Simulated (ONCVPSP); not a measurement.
Building the ONCV potential for Ca (Z = 20) (revPBE, scalar-relativistic).

```json
{
 "Element": "calcium (Ca)",
 "Generator": "ONCVPSP 4.0.1",
 "Type": "optimised norm-conserving Vanderbilt (ONCV)",
 "Functional": "revPBE",
 "Relativity": "scalar-relativistic",
 "Frozen core": "[Ne]",
 "Valence charge": "10",
 "Reference configuration": "3s2 3p6 4s2",
 "Partial waves": "3s+4s: rc 1.75 bohr, ncon 4, nbas 7, qcut 5.2 1/bohr, 2 projectors; 3p: rc 1.65 bohr, ncon 4, nbas 9, qcut 6.5 1/bohr, 1 projector; d scattering state at 0.21 Ha: rc 1.65 bohr, ncon 4, nbas 8, qcut 5 1/bohr, 3 projectors, debl 3.7 Ha",
 "Local potential": "polynomial inside 1.10 bohr (lpopt 3, dvloc0 0 Ha)",
 "Core correction": "Teter function, fcfact 6, rcfact 1.2"
}
```

In the d channel the program set the typed energies aside and used 0.050, 3.750, 7.450 Ha.

All-electron outer shells of the reference configuration (revPBE, scalar-relativistic, ld1.x):

```
shell  level (eV)  outermost node (bohr)  outermost maximum (bohr)
   3s      -47.16                   0.45                      0.99
   3p      -28.04                   0.42                      1.06
   4s       -3.74                   1.43                      3.42
```

Results:

```
Cutoffs needed             : 14 Ha and 32 Ha (the cutoffs (Ha) at which the residual kinetic energy of the hardest occupied pseudo-wave falls to 1 and 0.1 mHa per electron) The cutoffs count occupied waves only; projector 3 of the d channel, the hardest unoccupied one, needs 117 Ha at the loose tolerance.
Ghost test                 : ghosts flagged at negative energy: d at -272.6 eV; GHOST(+) flags only above 600 eV; a true bound ghost makes a file unfit for plane-wave use
Largest excitation error   : -2.3 meV (all-electron minus pseudo) for 3s2 3p6 4s0, out of 4 test configurations
rms error of d²Exc/dni dnj : 1.54 mHa without and 1.00 mHa with the model core
```

Generation and tests took about 3.8 s on one core of a shared server CPU.
